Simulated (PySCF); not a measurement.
GeH5N, SMILES [NH2][GeH3]. Atoms are numbered in the order given.

```xyz
7

Ge    -0.3610    -0.0023     0.0000
N      1.4793     0.1010     0.0000
H     -0.8477     0.7176     1.2663
H     -0.8477     0.7176    -1.2663
H     -0.9217    -1.4448     0.0000
H      1.9070    -0.3116     0.8181
H      1.9070    -0.3116    -0.8181
```
Charge 0, spin multiplicity 1.

The structure is a stationary point at PBE0-D3(BJ)/def2-TZVP.

Level of theory: ωB97X/def2-TZVPD run with PySCF.

Mulliken values depend strongly on the basis, most of all with diffuse functions as here. ESP charges are fitted to the potential on shells at 1.4 to 2.0 van der Waals radii. Atomic charges (e):

```tsv
atom	IAO	meta-Löwdin	ESP fit	Mulliken
Ge1	0.66	___	0.46	0.19
N2	-0.83	___	-0.91	-0.54
H3	-0.11	___	-0.06	-0.03
H4	-0.11	___	-0.06	-0.03
H5	-0.14	___	-0.12	-0.05
H6	0.26	___	0.35	0.23
H7	0.26	___	0.35	0.23
```

Q: Some entries are withheld; supply them. (The exact figures need the calculation; the answer reports its results.)

A: 
- Ge1, meta-Löwdin: 0.53
- N2, meta-Löwdin: -0.70
- H3, meta-Löwdin: -0.08
- H4, meta-Löwdin: -0.08
- H5, meta-Löwdin: -0.10
- H6, meta-Löwdin: 0.22
- H7, meta-Löwdin: 0.22
